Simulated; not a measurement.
All-electron atom: Md II in [Rn] 5f13 7s1.

Method: Dirac Kohn-Sham, PBE, spin-unpolarised, spherical densities, finite nucleus; open shells fill j = l - 1/2 first; Fermi nuclear charge, rms radius 5.89 fm (estimated from 0.836 A^(1/3) + 0.57 fm); computed with a radial shooting solver on a logarithmic mesh with Libxc functionals.

Energy parts (hartree):
part                       energy
total                 -35810.9260
kinetic                46423.0590
electron-nucleus      -94822.7113
Hartree                13160.5846
exchange-correlation    -571.8583

Orbitals (lengths in bohr, moments of r in powers of bohr; <r^-3> diverges for s and p1/2):
orbital  occ.  eigenvalue (hartree)       <r^4>      <r>      <r^2>  <r^-3>
1s1/2       2             -5356.969   1.174e-07  0.01181  0.0001990       -
2s1/2       2             -1038.039  0.00001510  0.04866   0.002882       -
2p1/2       2             -1005.953   8.324e-06  0.03877   0.001934       -
2p3/2       4             -779.6396  0.00001881  0.05031   0.003088   49880
3s1/2       2             -269.6712   0.0005366   0.1274    0.01874       -
3p1/2       2             -254.5945   0.0004450   0.1188    0.01663       -
3p3/2       4             -201.1905   0.0008031   0.1394    0.02264   12900
3d3/2       4             -177.4603   0.0004956   0.1196    0.01678    2318
3d5/2       6             -167.2801   0.0005824   0.1255    0.01835    1678
4s1/2       2             -72.37048     0.01041   0.2746    0.08529       -
4p1/2       2             -65.29785     0.01031   0.2712    0.08393       -
4p3/2       4             -50.73632     0.01736   0.3103     0.1094    3585
4d3/2       4             -39.57842     0.01725   0.3037     0.1062   616.8
4d5/2       6             -37.00816     0.01976   0.3148     0.1139   433.0
4f5/2       6             -22.30440     0.01815   0.2970     0.1025   112.9
4f7/2       8             -21.58617     0.01935   0.3023     0.1060   104.2
5s1/2       2             -16.82289      0.1681   0.5569     0.3470       -
5p1/2       2             -13.87508      0.1928   0.5726     0.3686       -
5p3/2       4             -10.07445      0.3299   0.6547     0.4814   928.8
5d3/2       4              -5.76111      0.5046   0.7142     0.5796   137.4
5d5/2       6              -5.20134      0.5909   0.7423     0.6261   94.40
5f5/2       6              -0.48912       4.693    1.066      1.412   13.11
5f7/2       7              -0.41043       6.026    1.112      1.554   11.57
6s1/2       2              -2.50662       4.205    1.233      1.702       -
6p1/2       2              -1.62980       6.892    1.375      2.133       -
6p3/2       4              -1.05917       15.42    1.668      3.150   126.2
6d3/2       0              -0.23982       203.1    2.918      10.23   5.955
6d5/2       0              -0.21734       274.5    3.155      11.94   3.594
7s1/2       1              -0.35534       276.1    3.461      13.48       -
7p1/2       0              -0.22269       706.9    4.355      21.42       -
7p3/2       0              -0.18038        1300    5.117      29.42   10.21

The highest occupied level is 7s1/2 at -9.669 eV. Summed over all electrons, <r^2> = 66.23 bohr^2, which gives a Langevin (diamagnetic) susceptibility term of -52.5 x 10^-6 cm^3/mol.

Run on one thread of a shared host, so times are rough (Arm Neoverse V2): 0.21 s of CPU time, 0.21 s wall, 16 iterations on 2398 mesh points.
